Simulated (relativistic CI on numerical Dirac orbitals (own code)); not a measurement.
**Slater and spin-orbit integrals, U XXXVII**

Computed by Dirac-Coulomb-Breit CI, KLI orbitals optimised for each configuration, model QED (radiative potential, 1s self-energy scaled to tabulated hydrogen-like ionisation energies), unscaled Slater integrals (own radial code, finite nucleus).

Slater integrals F^k, G^k are unscaled and averaged over j, outside the closed core [Ar] 3d10; ζ comes from projecting the Hamiltonian with its Breit term on Σ l·s of the shell.

- 4s2.4p6.4d10.4f10: F^2(4f,4f) = 323200, F^4(4f,4f) = 210610, F^6(4f,4f) = 153990, ζ(4f) = 28341 cm⁻¹; <r>(4f) = 0.3243, <r^2>(4f) = 0.1206 (bohr units).
- 4s2.4p6.4d9.4f11: ζ(4d) = 149630, F^2(4f,4f) = 322730, F^4(4f,4f) = 210290, F^6(4f,4f) = 153750, F^2(4d,4f) = 294250, F^4(4d,4f) = 191240, G^1(4d,4f) = 310150, G^3(4d,4f) = 210820, G^5(4d,4f) = 153940, ζ(4f) = 28146 cm⁻¹; <r>(4d) = 0.3404, <r^2>(4d) = 0.1328, <r>(4f) = 0.3247, <r^2>(4f) = 0.1209 (bohr units).
- 4s2.4p6.4d10.4f9.5s: F^2(4f,4f) = 325720, F^4(4f,4f) = 212360, F^6(4f,4f) = 155310, ζ(4f) = 28836, G^3(4f,5s) = 44906 cm⁻¹; <r>(4f) = 0.3222, <r^2>(4f) = 0.1189, <r>(5s) = 0.5794, <r^2>(5s) = 0.3745 (bohr units).

Averages of the first 10 configurations, taken without configuration mixing, which lowers the lowest level and can move excited configurations by several eV; other configurations of the list can lie among them:

```json
{"Configuration": "4s2.4p6.4d10.4f10", "Parity": "even", "States": "1001", "Average energy above the lowest level (eV)": "34.1"}
{"Configuration": "4s2.4p6.4d9.4f11", "Parity": "odd", "States": "3640", "Average energy above the lowest level (eV)": "397.1"}
{"Configuration": "4s2.4p6.4d10.4f9.5s", "Parity": "odd", "States": "4004", "Average energy above the lowest level (eV)": "271.5"}
{"Configuration": "4s2.4p6.4d8.4f12", "Parity": "even", "States": "4095", "Average energy above the lowest level (eV)": "763.2"}
{"Configuration": "4s2.4p6.4d10.4f8.5s2", "Parity": "even", "States": "3003", "Average energy above the lowest level (eV)": "522.5"}
{"Configuration": "4s2.4p5.4d10.4f11", "Parity": "even", "States": "2184", "Average energy above the lowest level (eV)": "771.6"}
{"Configuration": "4s.4p6.4d10.4f11", "Parity": "odd", "States": "728", "Average energy above the lowest level (eV)": "1101.2"}
{"Configuration": "4s2.4p4.4d10.4f12", "Parity": "even", "States": "1365", "Average energy above the lowest level (eV)": "1509.9"}
{"Configuration": "4s2.4p6.4d10.4f9.6s", "Parity": "odd", "States": "4004", "Average energy above the lowest level (eV)": "775.6"}
{"Configuration": "4p6.4d10.4f12", "Parity": "even", "States": "91", "Average energy above the lowest level (eV)": "2171.7"}
```

Run time: the calculation behind this took 3 s of wall time on one thread (processor not recorded).
